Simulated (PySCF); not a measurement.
PySCF input file for Cu2, SMILES [Cu][Cu], multiplicity 1, ωB97X/def2-TZVPD. Coordinates come from a r2SCAN-D4/def2-TZVP optimisation. The spin state was assumed, not searched.

```python
import numpy as np
from pyscf import gto, scf, dft, lo
from pyscf.data import radii
from pyscf.prop.polarizability import rks as pol

mol = gto.M(
    atom='''
    Cu    0.00000000    0.00000000   -1.11418795
    Cu    0.00000000    0.00000000    1.11418795
    ''',
    basis='def2-TZVPD',
    charge=0,
    spin=0,
    symmetry=True,
    symmetry_subgroup='D2h',
    max_memory=1600,
    verbose=4,
)
mf = dft.RKS(mol, xc='wb97x').density_fit(auxbasis='def2-universal-jkfit')
mf.grids.level = 3
mf.conv_tol = 1e-10
mf.max_cycle = 100
mf.kernel()
mf.analyze()

# [left out here: the lines that compute and print the populations, bond orders and multipoles]
```

Output:

```
PySCF version 2.14.0

[INPUT] verbose = 4
[INPUT] num. atoms = 2
[INPUT] num. electrons = 58
[INPUT] charge = 0
[INPUT] spin (= nelec alpha-beta = 2S) = 0
[INPUT] symmetry True subgroup D2h
[INPUT] Mole.unit = angstrom
[INPUT] Symbol           X                Y                Z      unit          X                Y                Z       unit  Magmom
[INPUT]  1 Cu     0.000000000000   0.000000000000  -1.114187950000 AA    0.000000000000   0.000000000000  -2.105510076791 Bohr   0.0
[INPUT]  2 Cu     0.000000000000   0.000000000000   1.114187950000 AA    0.000000000000   0.000000000000   2.105510076791 Bohr   0.0

nuclear repulsion = 199.714076239884
point group symmetry = Dooh, use subgroup D2h
symmetry origin: [0. 0. 0.]
symmetry axis x: [1. 0. 0.]
symmetry axis y: [0. 1. 0.]
symmetry axis z: [0. 0. 1.]
num. orbitals of irrep Ag = 21
num. orbitals of irrep B1g = 5
num. orbitals of irrep B2g = 11
num. orbitals of irrep B3g = 11
num. orbitals of irrep Au = 5
num. orbitals of irrep B1u = 21
num. orbitals of irrep B2u = 11
num. orbitals of irrep B3u = 11
number of shells = 32
number of NR pGTOs = 190
number of NR cGTOs = 96
basis = def2-TZVPD
ecp = {}


[settings echo left out]
init E= -3280.347186845
HOMO (B3g) = -0.169268668254505  LUMO (B1u) = -0.0439794258755235  gap/eV = 3.40929
cycle= 1 E= -3280.59136715876  delta_E= -0.244  |g|= 2.69  |ddm|= 1.31
HOMO (Ag) = -0.370974291467345  LUMO (B1u) = -0.0912952139581877  gap/eV = 7.61046
cycle= 2 E= -3279.44090879959  delta_E= 1.15  |g|= 4.86  |ddm|= 1.81
HOMO (Ag) = -0.296944877675705  LUMO (B1u) = -0.0329140348525252  gap/eV = 7.18465
cycle= 3 E= -3281.10940996682  delta_E= -1.67  |g|= 0.181  |ddm|=  1.1
HOMO (Ag) = -0.282634798622892  LUMO (B1u) = -0.0194731172908069  gap/eV = 7.16099
cycle= 4 E= -3281.11274438208  delta_E= -0.00333  |g|= 0.0457  |ddm|= 0.0735
HOMO (Ag) = -0.284254678911047  LUMO (B1u) = -0.0191690161036542  gap/eV = 7.21335
cycle= 5 E= -3281.11294405072  delta_E= -0.0002  |g|= 0.0035  |ddm|= 0.0291
HOMO (Ag) = -0.283824025730259  LUMO (B1u) = -0.018577852536322  gap/eV = 7.21772
cycle= 6 E= -3281.11295764529  delta_E= -1.36e-05  |g|= 0.00155  |ddm|= 0.0106
HOMO (Ag) = -0.283733937938146  LUMO (B1u) = -0.0182450383475841  gap/eV = 7.22432
cycle= 7 E= -3281.11296138079  delta_E= -3.74e-06  |g|= 0.000656  |ddm|= 0.00621
HOMO (Ag) = -0.283703364470253  LUMO (B1u) = -0.0181829597495238  gap/eV = 7.22518
cycle= 8 E= -3281.1129617716  delta_E= -3.91e-07  |g|= 0.000161  |ddm|= 0.00186
HOMO (Ag) = -0.283715457971565  LUMO (B1u) = -0.0182048301237678  gap/eV = 7.22491
cycle= 9 E= -3281.1129618394  delta_E= -6.78e-08  |g|= 8.16e-05  |ddm|= 0.000961
HOMO (Ag) = -0.28371421496483  LUMO (B1u) = -0.0182060716049257  gap/eV = 7.22484
cycle= 10 E= -3281.11296185796  delta_E= -1.86e-08  |g|= 6.41e-05  |ddm|= 0.000577
HOMO (Ag) = -0.283707627459889  LUMO (B1u) = -0.0182025442439562  gap/eV = 7.22476
cycle= 11 E= -3281.11296185979  delta_E= -1.83e-09  |g|= 4.06e-06  |ddm|= 0.000204
HOMO (Ag) = -0.283707388252228  LUMO (B1u) = -0.0182022882665152  gap/eV = 7.22476
cycle= 12 E= -3281.11296185981  delta_E= -1.46e-11  |g|= 4.82e-07  |ddm|= 1.45e-05
HOMO (Ag) = -0.283707340118608  LUMO (B1u) = -0.0182022363614474  gap/eV = 7.22476
Extra cycle  E= -3281.11296185981  delta_E= -3.18e-12  |g|= 2.06e-07  |ddm|= 1.51e-06
converged SCF energy = -3281.11296185981
**** SCF Summaries ****
Total Energy =                       -3281.112961859808820
Nuclear Repulsion Energy =             199.714076239883951
One-electron Energy =                -4975.332276044002356
Two-electron Energy =                 1494.505237944309329
Two-electron Coulomb Energy =         1628.997662807443476
DFT Exchange-Correlation Energy =     -134.492424863134204
HOMO-LUMO gap [eV] =                     7.224761868616241
Wave-function symmetry = Ag
occupancy for each irrep:     Ag  B1g  B2g  B3g   Au  B1u  B2u  B3u
                               8    1    3    3    1    7    3    3
**** MO energy ****
MO #1 (B1u #1), energy= -322.81402794641 occ= 2
MO #2 (Ag #1), energy= -322.81402344367 occ= 2
MO #3 (B1u #2), energy= -38.8039136179049 occ= 2
MO #4 (Ag #2), energy= -38.8038881537864 occ= 2
MO #5 (B1u #3), energy= -34.0097024399858 occ= 2
MO #6 (Ag #3), energy= -34.0096925736934 occ= 2
MO #7 (B2g #1), energy= -34.0090257099603 occ= 2
MO #8 (B3g #1), energy= -34.0090257099603 occ= 2
MO #9 (B2u #1), energy= -34.0090170323759 occ= 2
MO #10 (B3u #1), energy= -34.0090170323759 occ= 2
MO #11 (Ag #4), energy= -4.36455155500262 occ= 2
MO #12 (B1u #4), energy= -4.36390221673358 occ= 2
MO #13 (Ag #5), energy= -2.8662792824089 occ= 2
MO #14 (B1u #5), energy= -2.86082809344591 occ= 2
MO #15 (B2u #2), energy= -2.85984408347345 occ= 2
MO #16 (B3u #2), energy= -2.85984408347344 occ= 2
MO #17 (B2g #2), energy= -2.85940853453696 occ= 2
MO #18 (B3g #2), energy= -2.85940853453696 occ= 2
MO #19 (Ag #6), energy= -0.391548663605276 occ= 2
MO #20 (B2u #3), energy= -0.378992550974814 occ= 2
MO #21 (B3u #3), energy= -0.378992550974815 occ= 2
MO #22 (B1g #1), energy= -0.360127980185974 occ= 2
MO #23 (Ag #7), energy= -0.360126685613833 occ= 2
MO #24 (Au #1), energy= -0.351922390901884 occ= 2
MO #25 (B1u #6), energy= -0.351921033567172 occ= 2
MO #26 (B2g #3), energy= -0.341186130775863 occ= 2
MO #27 (B3g #3), energy= -0.341186130775863 occ= 2
MO #28 (B1u #7), energy= -0.337505745175243 occ= 2
MO #29 (Ag #8), energy= -0.283707340118608 occ= 2
MO #30 (B1u #8), energy= -0.0182022363614474 occ= 0
MO #31 (B2u #4), energy= 0.0352016290336206 occ= 0
MO #32 (B3u #4), energy= 0.0352016290336215 occ= 0
MO #33 (Ag #9), energy= 0.0641140445422925 occ= 0
MO #34 (B1u #9), energy= 0.0970454537212362 occ= 0
MO #35 (B2g #4), energy= 0.0972770709942168 occ= 0
MO #36 (B3g #4), energy= 0.0972770709942168 occ= 0
MO #37 (Ag #10), energy= 0.166348732642072 occ= 0
MO #38 (Ag #11), energy= 0.220825554079742 occ= 0
MO #39 (B2u #5), energy= 0.237045116372806 occ= 0
MO #40 (B3u #5), energy= 0.237045116372807 occ= 0
MO #41 (B1g #2), energy= 0.237489560844885 occ= 0
MO #42 (Ag #12), energy= 0.237489714991978 occ= 0
MO #43 (B2g #5), energy= 0.25525394529837 occ= 0
MO #44 (B3g #5), energy= 0.25525394529837 occ= 0
MO #45 (B1u #10), energy= 0.268631938125353 occ= 0
MO #46 (B1u #11), energy= 0.309798483964701 occ= 0
MO #47 (Au #2), energy= 0.31158026701195 occ= 0
MO #48 (B1u #12), energy= 0.311580391540936 occ= 0
MO #49 (B2u #6), energy= 0.315563007645821 occ= 0
MO #50 (B3u #6), energy= 0.315563007645822 occ= 0
MO #51 (Ag #13), energy= 0.399573950099129 occ= 0
MO #52 (B2g #6), energy= 0.472195682108159 occ= 0
MO #53 (B3g #6), energy= 0.472195682108167 occ= 0
MO #54 (B1u #13), energy= 0.677234853869028 occ= 0
MO #55 (B2u #7), energy= 0.927183501246516 occ= 0
MO #56 (B3u #7), energy= 0.927183501246516 occ= 0
MO #57 (Ag #14), energy= 0.975052685423066 occ= 0
MO #58 (B1g #3), energy= 0.975055046204136 occ= 0
MO #59 (B1u #14), energy= 1.05565555027931 occ= 0
MO #60 (Au #3), energy= 1.0556578328412 occ= 0
MO #61 (Ag #15), energy= 1.0582632155303 occ= 0
MO #62 (B2g #7), energy= 1.18003652616731 occ= 0
MO #63 (B3g #7), energy= 1.1800365261673 occ= 0
MO #64 (B1u #15), energy= 1.39836944568266 occ= 0
MO #65 (B2u #8), energy= 2.28835549534735 occ= 0
MO #66 (B3u #8), energy= 2.28835549534735 occ= 0
MO #67 (B2g #8), energy= 2.38123661035117 occ= 0
MO #68 (B3g #8), energy= 2.38123661035117 occ= 0
MO #69 (Ag #16), energy= 2.43167724649991 occ= 0
MO #70 (B1u #16), energy= 2.45035244184428 occ= 0
MO #71 (Ag #17), energy= 3.11551077186371 occ= 0
MO #72 (B1u #17), energy= 3.39840002362479 occ= 0
MO #73 (Ag #18), energy= 3.78618656555837 occ= 0
MO #74 (B1g #4), energy= 3.78618937539501 occ= 0
MO #75 (B2u #9), energy= 3.82794764572184 occ= 0
MO #76 (B3u #9), energy= 3.82794764572183 occ= 0
MO #77 (B1u #18), energy= 3.83324443823936 occ= 0
MO #78 (Au #4), energy= 3.83324717465315 occ= 0
MO #79 (B2g #9), energy= 3.85573874536921 occ= 0
MO #80 (B3g #9), energy= 3.85573874536922 occ= 0
MO #81 (B1u #19), energy= 3.85955392630344 occ= 0
MO #82 (Ag #19), energy= 4.1033641333874 occ= 0
MO #83 (Ag #20), energy= 5.92182230321872 occ= 0
MO #84 (B1g #5), energy= 5.92182972954083 occ= 0
MO #85 (B1u #20), energy= 5.92183844045272 occ= 0
MO #86 (Au #5), energy= 5.92184599325516 occ= 0
MO #87 (B2u #10), energy= 5.9241076252166 occ= 0
MO #88 (B3u #10), energy= 5.9241076252166 occ= 0
MO #89 (B2g #10), energy= 5.92432645153633 occ= 0
MO #90 (B3g #10), energy= 5.92432645153634 occ= 0
MO #91 (B2u #11), energy= 5.92437048206731 occ= 0
MO #92 (B3u #11), energy= 5.92437048206731 occ= 0
MO #93 (Ag #21), energy= 5.9261004637341 occ= 0
MO #94 (B2g #11), energy= 5.92918524589711 occ= 0
MO #95 (B3g #11), energy= 5.92918524589711 occ= 0
MO #96 (B1u #21), energy= 5.9995460499437 occ= 0
 ** Mulliken pop on meta-lowdin orthogonal AOs  **
 ** Mulliken pop  **
pop of  0 Cu 1s           1.99999
pop of  0 Cu 2s           1.99977
pop of  0 Cu 3s           1.99927
pop of  0 Cu 4s           0.99238
pop of  0 Cu 5s           0.01117
pop of  0 Cu 6s           0.00131
pop of  0 Cu 2px          1.99997
pop of  0 Cu 2py          1.99997
pop of  0 Cu 2pz          1.99997
pop of  0 Cu 3px          1.99980
pop of  0 Cu 3py          1.99980
pop of  0 Cu 3pz          1.99976
pop of  0 Cu 4px          0.00241
pop of  0 Cu 4py          0.00241
pop of  0 Cu 4pz          0.01228
pop of  0 Cu 5px          0.00012
pop of  0 Cu 5py          0.00012
pop of  0 Cu 5pz          0.00027
pop of  0 Cu 6px          0.00011
pop of  0 Cu 6py          0.00011
pop of  0 Cu 6pz          0.00122
pop of  0 Cu 3dxy         1.99617
pop of  0 Cu 3dyz         1.99197
pop of  0 Cu 3dz^2        1.97733
pop of  0 Cu 3dxz         1.99197
pop of  0 Cu 3dx2-y2      1.99617
pop of  0 Cu 4dxy         0.00197
pop of  0 Cu 4dyz         0.00298
pop of  0 Cu 4dz^2        0.00294
pop of  0 Cu 4dxz         0.00298
pop of  0 Cu 4dx2-y2      0.00197
pop of  0 Cu 5dxy         0.00177
pop of  0 Cu 5dyz         0.00246
pop of  0 Cu 5dz^2        0.00199
pop of  0 Cu 5dxz         0.00246
pop of  0 Cu 5dx2-y2      0.00177
pop of  0 Cu 6dxy         0.00008
pop of  0 Cu 6dyz         0.00019
pop of  0 Cu 6dz^2        0.00035
pop of  0 Cu 6dxz         0.00019
pop of  0 Cu 6dx2-y2      0.00008
pop of  0 Cu 4f-3         0.00000
pop of  0 Cu 4f-2         0.00000
pop of  0 Cu 4f-1         0.00001
pop of  0 Cu 4f+0         0.00001
pop of  0 Cu 4f+1         0.00001
pop of  0 Cu 4f+2         0.00000
pop of  0 Cu 4f+3         0.00000
pop of  1 Cu 1s           1.99999
pop of  1 Cu 2s           1.99977
pop of  1 Cu 3s           1.99927
pop of  1 Cu 4s           0.99238
pop of  1 Cu 5s           0.01117
pop of  1 Cu 6s           0.00131
pop of  1 Cu 2px          1.99997
pop of  1 Cu 2py          1.99997
pop of  1 Cu 2pz          1.99997
pop of  1 Cu 3px          1.99980
pop of  1 Cu 3py          1.99980
pop of  1 Cu 3pz          1.99976
pop of  1 Cu 4px          0.00241
pop of  1 Cu 4py          0.00241
pop of  1 Cu 4pz          0.01228
pop of  1 Cu 5px          0.00012
pop of  1 Cu 5py          0.00012
pop of  1 Cu 5pz          0.00027
pop of  1 Cu 6px          0.00011
pop of  1 Cu 6py          0.00011
pop of  1 Cu 6pz          0.00122
pop of  1 Cu 3dxy         1.99617
pop of  1 Cu 3dyz         1.99197
pop of  1 Cu 3dz^2        1.97733
pop of  1 Cu 3dxz         1.99197
pop of  1 Cu 3dx2-y2      1.99617
pop of  1 Cu 4dxy         0.00197
pop of  1 Cu 4dyz         0.00298
pop of  1 Cu 4dz^2        0.00294
pop of  1 Cu 4dxz         0.00298
pop of  1 Cu 4dx2-y2      0.00197
pop of  1 Cu 5dxy         0.00177
pop of  1 Cu 5dyz         0.00246
pop of  1 Cu 5dz^2        0.00199
pop of  1 Cu 5dxz         0.00246
pop of  1 Cu 5dx2-y2      0.00177
pop of  1 Cu 6dxy         0.00008
pop of  1 Cu 6dyz         0.00019
pop of  1 Cu 6dz^2        0.00035
pop of  1 Cu 6dxz         0.00019
pop of  1 Cu 6dx2-y2      0.00008
pop of  1 Cu 4f-3         0.00000
pop of  1 Cu 4f-2         0.00000
pop of  1 Cu 4f-1         0.00001
pop of  1 Cu 4f+0         0.00001
pop of  1 Cu 4f+1         0.00001
pop of  1 Cu 4f+2         0.00000
pop of  1 Cu 4f+3         0.00000
 [note: PySCF takes these on meta-Lowdin orbitals]
 ** Mulliken atomic charges  **
charge of    0Cu =     -0.00000
charge of    1Cu =      0.00000
Dipole moment(X, Y, Z, Debye):  0.00000,  0.00000, -0.00000
Mulliken charges [0. 0.] spin [0. 0.]
lowdin charges [-0.  0.] spin [0. 0.]
meta_lowdin charges [-0.  0.] spin [0. 0.]
IAO charges [-0.  0.] spin [0. 0.]
bond order Cu1-Cu2: Mayer 1.092, Wiberg (Lowdin) 1.281
dipole / D [0. 0. 0.] traceless quadrupole (Buckingham) / D A [[-4.1939  0.      0.    ]
 [ 0.     -4.1939  0.    ]
 [ 0.      0.      8.3878]]
ESP charges [-0.  0.]
Isotropic polarizability 77.132601621
Polarizability anisotropy 46.6806781826
```

Self-consistency was reached.

Cost: roughly 14 core-seconds.
